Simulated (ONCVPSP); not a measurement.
BLYP ONCV dataset for Cl, scalar-relativistic all-electron reference.

Input for ONCVPSP 4.0.1:

```
# ATOM AND REFERENCE CONFIGURATION
# atsym  z   nc   nv     iexc    psfile
  Cl 17.00    3    2  -106131      upf
#
#   n    l    f
    1    0    2.00
    2    0    2.00
    2    1    6.00
    3    0    2.00
    3    1    5.00
#
# PSEUDOPOTENTIAL AND OPTIMIZATION
# lmax
    2
#
#   l,   rc,      ep,       ncon, nbas, qcut
    0    1.00    0.00    4    7    5.20
    1    1.30    0.00    3    7    5.60
    2    1.15    0.34    5    8    7.00
#
# LOCAL POTENTIAL
# lloc, lpopt,  rc(5),   dvloc0
    4    5    0.60    4.00
#
# VANDERBILT-KLEINMAN-BYLANDER PROJECTORs
# l, nproj, debl
    0    2    3.30
    1    2    0.80
    2    2    1.90
#
# MODEL CORE CHARGE
# icmod, fcfact, rcfact
    1    0.60    0.00
#
# LOG DERIVATIVE ANALYSIS
# epsh1, epsh2, depsh
   -2.00    5.00    0.02
#
# OUTPUT GRID
# rlmax, drl
    6.00    0.01
#
# TEST CONFIGURATIONS
# ncnf
    4
# nvcnf
#   n    l    f
    2
    3    0    2.00
    3    1    4.00
#
    2
    3    0    2.00
    3    1    3.00
#
    2
    3    0    2.00
    3    1    2.00
#
    2
    3    0    2.00
    3    1    4.50
#
```

Command:

```bash
oncvpsp.x < Cl.dat > Cl.out
```

Output (shortened: citation, most of the input echo, consistency checks and plot data are left out):

```
ONCVPSP  (Optimized Norm-Conservinng Vanderbilt PSeudopotential)
scalar-relativistic version 4.0.1

#   n    l    f        energy (Ha)
    1    0    2.00    -1.0116613E+02
    2    0    2.00    -9.2825849E+00
    2    1    6.00    -7.0460782E+00
    3    0    2.00    -7.5494585E-01
    3    1    5.00    -3.1087284E-01

Reference configufation results
  iterations    24
  all-electron total energy (Ha)   -4.61629436D+02

Begin loop to  construct optimized pseudo wave functions
and semi-local pseudopoentials for all angular momenta

   Wellstate for l =  0  n =  5
     eigenvalue =   2.5451
     asymptotic potential =   3.0451
     half-point radius =  3.1040

Calculating optimized projector #   1

 for l=   0

    Fraction of norm inside rc  0.164681
    Optimizing pswf for qcut=   5.21 a_B^-1,  ecut=  13.58 Ha

optimize: ERROR ps0norm > uunorm, code will stop
```

The run stopped because the continuity conditions at rc already need more norm inside rc than the all-electron wave has, so norm conservation cannot be met.

The run took about 0.2 s on one core of a shared server CPU.
